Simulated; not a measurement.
One elementary step

Start structure (C2H10OSi, closed shell), relaxed at PBE0-D4/def2-TZVP:

```xyz
14
angstrom
Si -1.6625 -0.1667 0.3341
C -0.7350 -1.4014 1.3808
H -1.5682 -0.5087 -1.1156
H -3.1111 -0.1472 0.6808
H -1.1352 1.2132 0.5129
H 0.6604 -0.1337 -1.6284
O 1.3709 -0.0555 -0.9871
C 1.8446 1.2730 -0.9992
H -1.1368 -2.4078 1.2445
H -0.8120 -1.1458 2.4400
H 0.3182 -1.4021 1.0949
H 1.0646 1.9929 -0.7243
H 2.6427 1.3350 -0.2590
H 2.2594 1.5548 -1.9742
```

The step: CH₆Si ([CH3][SiH3]) + CH₄O ([CH3][OH]) → CH₆OSi ([CH3][O][SiH3]) + CH₄; bonds formed: Si1–O7, C2–H6; bonds broken: Si1–C2, H6–O7. Program: an electronic-structure code. Basis: def2-TZVPP and def2-QZVPP. Cores are frozen in the correlated methods. Extrapolation: Hartree–Fock as exp(−7.88 √X), correlation as X^−2.97. Energies below are by CCSD(T) at an estimated basis limit (MP2 extrapolated from triple and quadruple zeta, plus CCSD(T) − MP2 in triple zeta).

(1) What are the electronic barrier and the energy of the step, from the start structure to the end structure? (To be estimated.)

No T1 diagnostic of these runs exceeds 0.012.

Answers

(1) The calculation gives: Barrier 46.60 kcal/mol; step energy -20.92 kcal/mol (downhill); reverse barrier, their difference, 67.52 kcal/mol. Barrier and step energy count from the start structure, the reverse barrier from the end structure.

The saddle point: One imaginary mode of 1067i cm⁻¹.
```json
{"pair": "Si1–O7", "start (Å)": "3.31", "saddle (Å)": "1.85", "end (Å)": "1.64"}
{"pair": "C2–H6", "start (Å)": "3.55", "saddle (Å)": "1.52", "end (Å)": "1.09"}
{"pair": "Si1–C2", "start (Å)": "1.87", "saddle (Å)": "2.21", "end (Å)": "3.99"}
{"pair": "H6–O7", "start (Å)": "0.96", "saddle (Å)": "1.10", "end (Å)": "2.72"}
```

Zero-point energy (harmonic, PBE0-D4): ZPE is 71.25 kcal/mol at the start and 69.23 kcal/mol at the saddle, so the barrier goes from 46.60 to 44.57 kcal/mol.

Labels in which every atom is bracketed show which atoms are joined, not bond orders.

For scale, one of the runs: CCSD(T)/def2-TZVPP, 275 basis functions, launched by `dft run in.yaml --threads 8 --pin off --events-out ev --progress --plain --max-ram 19148MiB`. The run took 100 s on 8 CPU threads of an Arm Neoverse V2 (shared host), with 7.6 GiB of host memory at its peak.
